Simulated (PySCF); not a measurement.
Order these species by their calculated properties.

Species are written as SMILES; each is one conformer at its optimised geometry, gas phase, non-relativistic unless stated. Electronic properties by PySCF.

Dipoles, sizes and rotational constants follow the conformer. The torsions of the flexible species, by atom-mapped SMILES:
- `[CH3:1][S:2](=[O:3])(=[O:4])[C:5]1=[CH:6][CH2:7][CH:8]=[CH:9]1`: C1–S2–C5–C6 -104°
- `[CH3:1][N:2]([SiH3:3])[CH2:4][SiH2:5][CH2:6][C:7]#[N:8]`: C1–N2–C4–Si5 64°, N2–C4–Si5–C6 160°, C4–Si5–C6–C7 179°
- `[CH3:1][C@@:2]1([C:3](=[O:4])[OH:5])[CH2:6][CH2:7][C:8]1=[S:9]`: C1–C2–C3–O4 142°, H–O5–C3–C2 -177°
- `[O:1]=[CH:2][O:3][CH2:4]/[CH:5]=[C:6]1\[CH2:7][CH2:8][S:9]1`: O1–C2–O3–C4 0°, C2–O3–C4–C5 174°, O3–C4–C5–C6 -111°
- `[CH:1]#[C:2][C@H:3]([CH2:4][CH:5]=[CH2:6])[C:7]([NH2:8])=[S:9]`: C2–C3–C4–C5 63°, C3–C4–C5–C6 122°, C2–C3–C7–N8 32°, H–N8–C7–C3 180°, H–N8–C7–C3 -10°
- `[N:1]#[C:2][SiH2:3][CH2:4][NH:5][CH2:6][CH2:7][SiH3:8]`: C2–Si3–C4–N5 73°, Si3–C4–N5–C6 -63°, C4–N5–C6–C7 -179°, N5–C6–C7–Si8 176°
- `[F:1]/[C:2](=[CH:3]\[SiH3:4])[Si@H:5]([Cl:6])[CH2:7][CH2:8][SiH3:9]`: F1–C2–Si5–Cl6 -179°, C2–Si5–C7–C8 178°, Si5–C7–C8–Si9 -179°
- `[CH3:1][SiH2:2][NH:3][SiH2:4][CH2:5][CH2:6][C:7]#[N:8]`: C1–Si2–N3–Si4 12°, Si2–N3–Si4–C5 175°, N3–Si4–C5–C6 178°, Si4–C5–C6–C7 179°
- `[F:1][SiH2:2][N:3]([SiH3:4])[SiH:5]1[CH:6]=[CH:7][CH:8]=[CH:9]1`: F1–Si2–N3–Si4 -81°, Si2–N3–Si5–C6 -120°
- `[CH3:1][CH2:2][CH2:3][OH:4]`: C1–C2–C3–O4 179°, H–O4–C3–C2 57°

The conformers of `N#C[SiH2][SiH2]CCCN` and `O=CO/C=C1/CCCS1` aren't listed.

Task: Rank by dipole moment, highest first (PBE0/pcSseg-1 at GFN2-xTB geometries).
A. `CN([SiH3])C[SiH2]CC#N`
B. `O=COC/C=C1\CCS1`
C. `C[C@@]1(C(=O)O)CCC1=S`
D. `C(NCC[SiH3])[SiH2]C#N`
E. `C#C[C@H](CC=C)C(N)=S`
F. `CS(=O)(=O)C1=CCC=C1`

Result: F (5.38 D), A (4.48 D), E (4.07 D), D (3.88 D), B (2.26 D), C (1.80 D).

Task: Rank by HOMO energy, lowest first (PBE0/pcSseg-1 at GFN2-xTB geometries).
A. `C[C@@]1(C(=O)O)CCC1=S`
B. `CS(=O)(=O)C1=CCC=C1`
C. `N#C[SiH2][SiH2]CCCN`
D. `C[SiH2]N[SiH2]CCC#N`
E. `F/C(=C\[SiH3])[Si@H](Cl)CC[SiH3]`
F. `C#C[C@H](CC=C)C(N)=S`
G. `O=COC/C=C1\CCS1`
H. `O=CO/C=C1/CCCS1`

Result: E (-7.76 eV), D (-7.47 eV), B (-7.22 eV), C (-6.77 eV), A (-6.54 eV), G (-6.36 eV), F (-6.20 eV), H (-6.08 eV).

Task: Give the two extremes of that set in hartree.

Result: `F/C(=C\[SiH3])[Si@H](Cl)CC[SiH3]`: -0.285 Eh; `O=CO/C=C1/CCCS1`: -0.223 Eh.

Task: Rank by HOMO–LUMO gap, highest first (PBE0/pcSseg-1 at GFN2-xTB geometries).
A. `CN([SiH3])C[SiH2]CC#N` (C4H12N2Si2)
B. `C[C@@]1(C(=O)O)CCC1=S` (C6H8O2S)
C. `N#C[SiH2][SiH2]CCCN` (C4H12N2Si2)
D. `C[SiH2]N[SiH2]CCC#N` (C4H12N2Si2)
E. `[SiH3]N([SiH]1C=CC=C1)[SiH2]F` (C4H10FNSi3)
F. `C1CC=CC=1S(=O)(C)=O` (C6H8O2S)
G. `CCCO` (C3H8O)
H. `C#C[C@H](CC=C)C(N)=S` (C7H9NS)

Result: G (9.07 eV), D (7.75 eV), A (6.57 eV), C (6.09 eV), F (5.77 eV), H (5.22 eV), E (5.01 eV), B (4.25 eV).

Task: Rank by smallest rotational constant, lowest first (GFN2-xTB).
A. `N#C[SiH2]CNCC[SiH3]` (C4H12N2Si2)
B. `F/C(=C\[SiH3])[Si@H](Cl)CC[SiH3]` (C4H12ClFSi3)
C. `C#C[C@H](CC=C)C(N)=S` (C7H9NS)
D. `CS(=O)(=O)C1=CCC=C1` (C6H8O2S)
E. `CCCO` (C3H8O)
F. `C[C@@]1(C(=O)O)CCC1=S` (C6H8O2S)

Result: B (0.286 GHz), A (0.518 GHz), C (0.684 GHz), D (0.916 GHz), F (1.059 GHz), E (3.571 GHz).

Task: Give the two extremes of that set in cm⁻¹.

Result: `F/C(=C\[SiH3])[Si@H](Cl)CC[SiH3]`: 0.0095 cm⁻¹; `CCCO` (1-propanol): 0.1191 cm⁻¹.

Cost: 12 timed runs behind this (PBE0/pcSseg-1 NMR shielding; inputs of 12 to 21 atoms) took 5.3 s to 2.4 min of wall time each (median 59 s), on one thread of various Arm Neoverse and Intel Xeon processors (where recorded). Some hosts were shared, so the times are rough.
